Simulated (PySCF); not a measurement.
Values are calculated unless marked as measured or tabulated.
**GaSiCl6O(-)**

The system: GaSiCl6O(-), a molecule drawn as a unit of a network glass or zeolite (built as: Ga Si, Cl ends, O bridges); charge -1, singlet. The structure, one conformer, was relaxed in the gas phase by PBE0-D3(BJ)/def2-SVP. No frequency run checks that it is a minimum.

SMILES: Cl[Si](Cl)(Cl)[O][Ga-]([Cl])([Cl])[Cl]

```xyz
9

Cl    1.394    2.951   -0.763
Si    0.917    1.225    0.271
Cl    2.703    0.242    0.581
Cl    0.271    1.850    2.127
O    -0.153    0.383   -0.538
Ga   -1.042   -1.245   -0.451
Cl   -0.194   -2.553   -1.989
Cl   -0.704   -2.062    1.557
Cl   -3.162   -0.831   -0.816
```
Atoms count from 1 in this order.

Shieldings: GIAO PBE0/aug-pcSseg-1.  Core levels by delta-SCF with SCAN, aug-pcX-2 on the ionised atom and aug-pcseg-1 elsewhere, spin-free X2C (2p3/2 is the spin-free 2p value less a third of a first-order spin-orbit splitting); from the vacuum level, for chosen atoms.

(1) Give the shieldings and core levels atom by atom.

(2) By CAM-B3LYP/def2-SVPD (TDDFT singlets, Tamm-Dancoff triplets, ionisation by delta-SCF), where does absorption start, and what does vertical ionisation take?

Answers

(1) 
```json
{"atoms": "Cl1", "bonded to": "1 Si", "σ (ppm)": "792.0", "δ (ppm)": "-", "core level (eV)": "2p3/2 203.12"}
{"atoms": "Si2", "bonded to": "3 Cl + 1 O", "σ (ppm)": "384.2", "δ (ppm)": "-", "core level (eV)": "-"}
{"atoms": "Cl3", "bonded to": "1 Si", "σ (ppm)": "781.3", "δ (ppm)": "-", "core level (eV)": "-"}
{"atoms": "Cl4", "bonded to": "1 Si", "σ (ppm)": "778.8", "δ (ppm)": "-", "core level (eV)": "-"}
{"atoms": "O5", "bonded to": "1 Ga + 1 Si", "σ (ppm)": "174.9", "δ (ppm)": "-", "core level (eV)": "1s 534.02"}
{"atoms": "Ga6", "bonded to": "3 Cl + 1 O", "σ (ppm)": "1515.9", "δ (ppm)": "-", "core level (eV)": "-"}
{"atoms": "Cl7", "bonded to": "1 Ga", "σ (ppm)": "941.8", "δ (ppm)": "-", "core level (eV)": "2p3/2 201.48"}
{"atoms": "Cl8", "bonded to": "1 Ga", "σ (ppm)": "929.4", "δ (ppm)": "-", "core level (eV)": "2p3/2 201.41"}
{"atoms": "Cl9", "bonded to": "1 Ga", "σ (ppm)": "945.2", "δ (ppm)": "-", "core level (eV)": "2p3/2 201.53"}
```

Values are those of this one static structure; atoms that internal rotation interchanges would show their mean in an NMR spectrum.

(2) The first singlet with intensity lies at 6.90 eV (f 0.026); what lies below it is dark. The lowest singlet lies at 6.74 eV (f 0.000), the strongest of the first 6 at 7.32 eV (f 0.215), the lowest triplet at 6.45 eV; vertical ionisation takes 7.18 eV.

Shieldings and excitations lack spin-orbit coupling, which matters at and next to atoms heavier than Zn. Excited states of gas-phase anions may lie above the detachment limit and hang on the basis.

The 3 runs behind this took 13 min in all, one thread each of Arm Neoverse V2 on a shared host, launched as `OMP_NUM_THREADS=1 python cluster_run.py task.json out`.
